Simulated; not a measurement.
Values are calculated unless marked as measured or tabulated.
Exchange energies: the exact (Fock) value of the Kohn-Sham orbitals and density-functional approximations, in hartree. Species: Os3+ [Xe] 4f14 5d5; Po+ [Hg] 6p3; No [Rn] 5f14 7s2. Level of theory: non-relativistic Kohn-Sham, exchange-only B88, spin-polarised, spherical densities, point nucleus (a radial shooting solver on a logarithmic mesh with Libxc functionals). Every spin shell is full or empty, so the densities are truly spherical. Functionals are evaluated on that one density, not self-consistently.

functional      Os3+       Po+        No
exact       -316.157  -372.935  -511.660
LDA          -304.03   -358.97   -494.49
B88          -316.58   -373.07   -512.15
PBE          -315.27   -371.57   -510.20
PBEsol       -310.55   -366.27   -503.57
PW86         -315.20   -371.33   -509.49
OPTX         -322.19   -380.11   -523.03
WC           -314.34   -370.57   -509.03
B86b         -316.38   -372.83   -511.78
G96          -317.83   -374.58   -514.32
APBE         -317.17   -373.72   -512.89
r2SCAN       -315.78   -372.17   -510.61
MS2          -314.24   -370.36   -508.39
TASK         -310.44   -366.24   -503.32

Run times: 3 timed runs behind this took 0.3 to 0.36 s of wall time each, on one thread (processor not recorded).
